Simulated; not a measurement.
Program: an electronic-structure code. Geometries: PBE0-D4/def2-TZVP. ΔE: electronic, gas phase. CCSD(T)/CBS adds triple-zeta CCSD(T) − MP2 to the extrapolated MP2 energy (def2 sets, frozen cores). This one scheme is used for every species. DFT in def2-TZVPP. B3LYP here is the variant with VWN-RPA as its local correlation; programs differ in this. def2 core potentials past Kr. For I outer-core shells are correlated without core-valence functions, which leaves a few kJ/mol of doubt a bond. Each species was taken in one conformer, which may not be the lowest.

Reaction (cleavage of the Si–Si bond): `C=C[SiH2][SiH2]Cl` + HI → `C=C[SiH2]I` + `[SiH3]Cl`

`C=C[SiH2][SiH2]Cl`:

```xyz
12

C    -2.271   -0.501   -0.354
C    -0.981   -0.750   -0.562
Si    0.305    0.584   -0.715
Si    1.820    0.411    1.062
Cl    2.578   -1.515    1.057
H    -3.001   -1.297   -0.246
H    -2.655    0.513   -0.284
H    -0.655   -1.787   -0.620
H     1.078    0.451   -1.980
H    -0.356    1.919   -0.680
H     1.167    0.627    2.379
H     2.971    1.344    0.941
```

HI:

```xyz
2

I     0.231    0.756    0.150
H    -0.231   -0.756   -0.150
```

`C=C[SiH2]I`:

```xyz
9

C     0.615   -0.524   -1.372
C     0.088    0.433   -0.613
Si   -0.610    0.078    1.061
I     0.681    1.259    2.775
H     1.022   -0.320   -2.359
H     0.664   -1.557   -1.039
H     0.071    1.455   -0.988
H    -2.008    0.553    1.197
H    -0.522   -1.376    1.339
```

`[SiH3]Cl`:

Z-matrix (Å, degrees):
```
Si
Cl 1 2.054
H 1 1.481 2 108.5
H 1 1.481 2 108.5 3 -120.0
H 1 1.481 2 108.5 3 120.0
```

Q: Is it downhill or uphill in electronic energy at CCSD(T)/CBS, and by how much? (Best estimate.)

A: the program gave: Downhill: ΔE = -92.5 kJ/mol.

Q: What do these levels give: revPBE-D4, PBE-QIDH, B3LYP, BHLYP, RPA@PBE/def2-TZVPP, CCSD/CBS(def2)? (Best estimate.)

A: the program gave: revPBE-D4 -73.5, PBE-QIDH -92.2, B3LYP -87.6, BHLYP -94.7, RPA@PBE/def2-TZVPP -82.8, CCSD/CBS(def2) -94.0 kJ/mol.

Largest T1 diagnostic among the species: 0.011.

At CCSD(T), def2-SVP lies +11.6 kJ/mol from the extrapolated value and def2-TZVPP +7.0 kJ/mol. From r2SCAN to r2SCAN0 (25 % exact exchange), in def2-TZVPP and without D4, ΔE moves by −4.2 kJ/mol. In def2-TZVPP, CCSD(T) changes the Hartree–Fock value by +19.3 kJ/mol (the triples alone add +1.5 kJ/mol) and MP2 changes it by +5.3 kJ/mol.

Wall-clock times of runs on species here (2 to 12 atoms): revPBE-D4/def2-TZVPP single point (4 runs), 0.3 to 2.4 s each; PBE-D4/def2-TZVPP single point (4 runs), 0.4 to 3 s each; PBE0-D4/def2-TZVPP single point (4 runs), 0.35 to 4.4 s each; PBE0-D4/def2-TZVP relaxation (4 runs), 2 to 55 s each; PBE0-D4/def2-TZVP vibrational analysis (4 runs), 3.6 s to 3.5 min each; CCSD(T)/def2-TZVPP single point (4 runs), 0.8 s to 3.5 min each. They ran on 2 to 4 threads of Arm Neoverse V1 (where recorded). Some hosts were shared, and the program was a development build.
